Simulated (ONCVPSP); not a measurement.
PBEsol ONCV dataset for Pb, fully relativistic all-electron reference.

Pb, optimised norm-conserving Vanderbilt (ONCV), made with ONCVPSP 4.0.1 (PBEsol, fully relativistic). Core [Xe] 4f14, reference 5d10 6s1 6p3. Waves: 6s: rc 1.50 bohr, ncon 5, nbas 8, qcut 3.9 1/bohr, 2 projectors, debl 0.8 Ha; 6p: rc 2.80 bohr, ncon 5, nbas 9, qcut 2.5 1/bohr, 2 projectors, debl 3.7 Ha; 5d: rc 1.60 bohr, ncon 5, nbas 10, qcut 8.5 1/bohr, 1 projector. Local part: polynomial inside 1.40 bohr (lpopt 5, dvloc0 3 Ha). Core correction: Teter function, fcfact 5, rcfact 1.55.

Open shells are filled in proportion to 2j + 1.

All-electron outer shells of the reference configuration (PBEsol, scalar-relativistic, ld1.x):

```csv
shell,level (eV),outermost node (bohr),outermost maximum (bohr)
4f,-134.77,–,0.35
5p,-87.63,0.49,0.88
5d,-22.86,0.52,1.07
6s,-13.21,1.01,1.95
6p,-4.25,1.18,2.60
```

(1) Is a potential produced?

## Answers

(1) No. ONCVPSP 4.0.1 stopped with "optimize: ERROR ps0norm > uunorm, code will stop": the continuity conditions at rc already need more norm inside rc than the all-electron wave has, so norm conservation cannot be met. It happened in the s channel.

Time and hardware: the ONCVPSP run behind this lasted 0.48 s of wall time on one thread (processor not recorded). The command was `oncvpspr.x < Pb.dat > Pb.out`.
